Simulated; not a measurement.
Task: The table gives one normalised radial function P(r) = r R(r) (large component) of Fr in [Rn] 7s1 (r in bohr). Calculated with a radial shooting solver on a logarithmic mesh with Libxc functionals: Dirac Kohn-Sham, BLYP, spin-unpolarised, spherical densities, finite nucleus; Fermi nuclear charge, rms radius 5.6951 fm.

r,P
0.002979,0.0258
0.004135,0.0289
0.005787,0.0303
0.008033,0.0281
0.01115,0.0204
0.01548,0.0055
0.02149,-0.0158
0.02983,-0.0373
0.04141,-0.0457
0.05749,-0.0253
0.0798,0.0237
0.1108,0.0636
0.1538,0.0363
0.2135,-0.0532
0.2987,-0.0854
0.4147,0.0239
0.5757,0.1321
0.7991,0.0461
1.109,-0.1563
1.54,-0.2032
2.138,0.0040
2.968,0.3000
4.12,0.4699
5.719,0.4345
7.939,0.2660
11.02,0.1028
15.3,0.0227

Which n and l does it have? It may be an empty orbital.

Result: n = 7, l = 0: the number of nodes gives n - l - 1 = 6, the rise at small r points to l (this Dirac orbital starts outside the nucleus as r^gamma with gamma = sqrt((l + 1)^2 - (Z/c)^2) = 0.77; the j = 1/2 orbital of l + 1 starts with the same power, but with a smaller coefficient, and then steepens), and the extent must fit the shell. The curve is that of 7s1/2. 7s1/2: eigenvalue -2.114 eV, 6 radial nodes at r = 0.0170, 0.0691, 0.177, 0.393, 0.862, 2.13 bohr, <r> = 5.48 bohr, 90 % of the charge inside 8.18 bohr.

Cost: the run behind this took 0.16 s of wall time on one thread (processor not recorded).
